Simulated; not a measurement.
Gas-phase electronic energies from the program, PBE0-D4/def2-TZVP geometries. CCSD(T)/CBS is the MP2 limit (def2-TZVPP, def2-QZVPP) plus CCSD(T) − MP2 in def2-TZVPP, frozen cores. This one scheme is used for every species. Functionals use def2-TZVPP. One conformer a species, not always the lowest.

Reaction (ligand exchange at the Si–F bond): `C=C[SiH](F)S[SiH2]Cl` + HCl → `C=C[SiH](Cl)S[SiH2]Cl` + H–F

| level | ΔE (kcal/mol) |
| --- | --- |
| ωB97X-V | 9.9 |
| PBE | 8.9 |
| CCSD/def2-TZVPP | 10.6 |
| MP2/def2-QZVPP | 7.2 |

**Question.** What does CCSD(T)/CBS give? (An estimate is asked.)

**Answer.** The program gave: +8.5 kcal/mol. The listed levels differ from it by 1.4, 0.4, 2.1, -1.3 kcal/mol.

Largest T1 diagnostic among the species: 0.011.

In def2-TZVPP, CCSD(T) changes the Hartree–Fock value by −4.0 kcal/mol (the triples alone add −0.8 kcal/mol) and MP2 changes it by −6.0 kcal/mol. The D4 term adds −2.4 kcal/mol with B3LYP and −1.3 kcal/mol with PBE0; it sums over pairs of atoms, weighted by their polarisabilities, and B3LYP, whose exchange is more repulsive, gets the larger term.

B3LYP here is the variant with VWN-RPA as its local correlation; programs differ in this.

CCSD(T)/CBS has its own doubt, a few kJ/mol and more with outer-core shells, so smaller differences from it don't rank the levels.

Wall-clock times of runs on species here (2 to 13 atoms): CCSD(T)/def2-QZVPP single point (2 runs), 0.75 to 0.95 s each on 2 threads; PBE0-D4/def2-TZVP relaxation (4 runs), 0.65 to 56 s each on 2 threads, plus one NVIDIA H100 GPU for 2 of the runs. The processor was AMD EPYC 7R13 (where recorded). Some hosts and some GPUs were shared, so the times are rough. The program was a development build.
